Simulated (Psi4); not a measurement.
# The standard entropy of CH4FOSi (SMILES [CH2][SiH](O)F) from a frequency calculation

A doublet with charge 0, relaxed at U-r2SCAN-D4/def2-SVP (density fitting) (Psi4 1.11):

```xyz
8

C    -1.1480    0.5007    0.2148
Si    0.3624   -0.2834   -0.4867
O     1.3624   -0.8842    0.6858
F     1.1248    0.8732   -1.3409
H    -1.4941    1.4956   -0.0896
H    -1.7955   -0.0064    0.9404
H     0.0974   -1.4227   -1.3955
H     1.5603   -0.3036    1.4301
```

Harmonic wavenumbers in cm⁻¹: 119, 202, 266, 322, 351, 582, 687, 739, 770, 834, 882, 898, 962, 1361, 2286, 3132, 3240, 3883.

Masses in u: C 12.011, Si 28.085, O 15.999, F 18.998, H 1.008. Take T = 298.15 K, p = 1 bar, R = 8.3145 J/(mol K), kT/hc = 207.22 cm⁻¹, rigid rotor and harmonic oscillator.

Task: Work out S° at 298 K.

Result: 
1. Translation (Sackur–Tetrode): S = R[3/2 ln M + 5/2 ln T − 1.1517] with M = 79.125 gives 163.4 J/(mol K).
2. Rotation: principal moments 76.768, 79.682, 135.154 u Å² give A, B, C = 0.2196, 0.2116, 0.1247 cm⁻¹; the symmetry number is σ = 1; q = (√π/σ)√((kT/hc)³/ABC) = 69457; S = R(ln q + 3/2) = 105.2.
3. Vibration: with u = ν̃/207.22, each mode gives R[u/(eᵘ − 1) − ln(1 − e⁻ᵘ)]; the sum is 46.9, most from 119 cm⁻¹ (13.0), 202 cm⁻¹ (8.8), 266 cm⁻¹ (6.8).
4. Spin and the two mirror images of this shape: R ln 4 = 11.5.
5. Sum: 163.4 + 105.2 + 46.9 + 11.5 = 327.0 J/(mol K).

No measured value is set beside it here. Where a soft mode is a torsion, a harmonic oscillator describes it poorly.

Timing: the Psi4 run behind this (8 atoms in its input) took 10 min of wall time on one thread of Intel Xeon 6975P-C (Granite Rapids). The host was shared with other jobs.
